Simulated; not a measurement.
All-electron atom: the mendelevium ion Md51+ in [Kr] 4d10 4f4 (the NIST ground configuration).

All-electron calculation, Dirac Kohn-Sham, relativistic LDA (MacDonald-Vosko exchange, VWN5 correlation), spin-unpolarised, spherical densities, finite nucleus; open shells fill j = l - 1/2 first; Fermi nuclear charge, rms radius 5.89 fm (estimated from 0.836 A^(1/3) + 0.57 fm). Program: a radial shooting solver on a logarithmic mesh with Libxc functionals.

Energy parts (hartree):
part                       energy
total                 -33938.4729
kinetic                44213.1669
electron-nucleus      -85322.9849
Hartree                 7526.3482
exchange-correlation    -355.0031

Orbitals (lengths in bohr, moments of r in powers of bohr; <r^-3> diverges for s and p1/2; r(90%) holds 90 % of the orbital's charge):
1s1/2: occ. 2; eigenvalue (hartree) -5401.708; r(90%) 0.0222; small-component weight 1.58e-01
2s1/2: occ. 2; eigenvalue (hartree) -1119.168; r(90%) 0.0780; small-component weight 3.79e-02
2p1/2: occ. 2; eigenvalue (hartree) -1087.442; r(90%) 0.0669; small-component weight 3.82e-02
2p3/2: occ. 4; eigenvalue (hartree) -864.9874; r(90%) 0.0821; <r^-3> 49320; small-component weight 3.10e-02
3s1/2: occ. 2; eigenvalue (hartree) -355.5020; r(90%) 0.188; small-component weight 1.33e-02
3p1/2: occ. 2; eigenvalue (hartree) -340.8310; r(90%) 0.180; small-component weight 1.33e-02
3p3/2: occ. 4; eigenvalue (hartree) -287.5931; r(90%) 0.208; <r^-3> 12970; small-component weight 1.12e-02
3d3/2: occ. 4; eigenvalue (hartree) -264.8603; r(90%) 0.184; <r^-3> 2332; small-component weight 1.11e-02
3d5/2: occ. 6; eigenvalue (hartree) -254.6035; r(90%) 0.192; <r^-3> 1695; small-component weight 1.06e-02
4s1/2: occ. 2; eigenvalue (hartree) -152.1725; r(90%) 0.376; small-component weight 5.55e-03
4p1/2: occ. 2; eigenvalue (hartree) -145.4010; r(90%) 0.374; small-component weight 5.47e-03
4p3/2: occ. 4; eigenvalue (hartree) -128.9094; r(90%) 0.417; <r^-3> 4169; small-component weight 4.72e-03
4d3/2: occ. 4; eigenvalue (hartree) -118.4558; r(90%) 0.409; <r^-3> 743.5; small-component weight 4.54e-03
4d5/2: occ. 6; eigenvalue (hartree) -115.3281; r(90%) 0.421; <r^-3> 528.6; small-component weight 4.37e-03
4f5/2: occ. 4; eigenvalue (hartree) -102.4349; r(90%) 0.390; <r^-3> 146.5; small-component weight 4.06e-03
4f7/2: occ. 0; eigenvalue (hartree) -101.4633; r(90%) 0.394; <r^-3> 136.1; small-component weight 3.99e-03

The highest occupied level is 4f5/2 at -2787.4 eV. For comparison, the ionisation energy in NIST's Atomic Spectra Database is 2760 eV (theoretical). In exact Kohn-Sham theory the highest level is minus the ionisation energy, but local and semilocal functionals leave it too shallow, through self-interaction and a potential that decays too fast; potentials with the right tail come closer. The electron density at the nucleus is 1.299e+07 e/bohr^3. Summed over all electrons, <r^2> = 2.290 bohr^2, which gives a Langevin (diamagnetic) susceptibility term of -1.81 x 10^-6 cm^3/mol.

Beside tabulated values, note that spin-unpolarised runs miss the spin-polarisation part of the exchange energy of open shells.

Time and hardware: the calculation behind this took 0.1 s (wall time) on one thread (processor not recorded).
